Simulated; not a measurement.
```yaml
crystal:
  periodic: [false, false, false]
  atoms:
    - {symbol: Ge, position_ang: [-0.000188, -0.003046, -0.006313]}
    - {symbol: Cl, position_ang: [0.021097, 0.009331, 2.191550]}
    - {symbol: C, position_ang: [1.834134, -0.290147, -0.593933]}
    - {symbol: C, position_ang: [2.870947, -0.436640, 0.236738]}
    - {symbol: H, position_ang: [2.002508, -0.330825, -1.678649]}
    - {symbol: H, position_ang: [2.743582, -0.401400, 1.323909]}
    - {symbol: H, position_ang: [3.889757, -0.597227, -0.134273]}
    - {symbol: C, position_ang: [-0.679672, 1.729483, -0.580206]}
    - {symbol: C, position_ang: [-1.040649, 2.705918, 0.258064]}
    - {symbol: H, position_ang: [-0.762058, 1.891049, -1.663574]}
    - {symbol: H, position_ang: [-0.973412, 2.582702, 1.344198]}
    - {symbol: H, position_ang: [-1.418527, 3.668471, -0.105375]}
    - {symbol: C, position_ang: [-1.171642, -1.457258, -0.558866]}
    - {symbol: C, position_ang: [-1.824260, -2.255832, 0.291315]}
    - {symbol: H, position_ang: [-1.287367, -1.611789, -1.640243]}
    - {symbol: H, position_ang: [-1.731945, -2.135801, 1.375999]}
    - {symbol: H, position_ang: [-2.472295, -3.066990, -0.060350]}
basis:
  gaussian: {orbitals: def2-TZVPD}
total_charge: -1
magnetization: {spin_polarized: true, initial_magnetization: 1}
hamiltonian: {xc: pbe0, dispersion: d4}
scf: {omitted_lower_state_checks: [starts]}
output: {orbitals: {seedname: orbitals}}
```

```sh
$ dft run in.yaml --threads 4 --pin off --events-out ev --progress --plain --max-ram 4787MiB
```

(1) Does this run fit into the memory that it is given?

Results:

(1) No. It has 403 basis functions, and the program plans for 6 GiB where 5 GiB are given.

Cost: the PBE0-D4/def2-TZVPD single point behind this (17 atoms in its input) lasted 16 s of wall time on 4 threads of Intel Xeon at 2.5 GHz. The host was shared, and the program was a development build.
